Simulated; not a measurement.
The gradient vanishes at this geometry of BH2(OH).

```xyz
5

B      0.2772     0.0000    -0.3211
O     -0.1174     0.0000     0.9782
H     -1.0778     0.0000     1.0713
H     -0.5364     0.0000    -1.2034
H      1.4541     0.0000    -0.5250
```
Charge 0, spin multiplicity 1.

Problem. Minimum or saddle, according to frozen-core CCSD(T)/def2-TZVP, restricted?

Solution. Minimum. Vibrational wavenumbers (cm⁻¹): 778, 897, 1065, 1187, 1189, 1382 (the lowest ones).
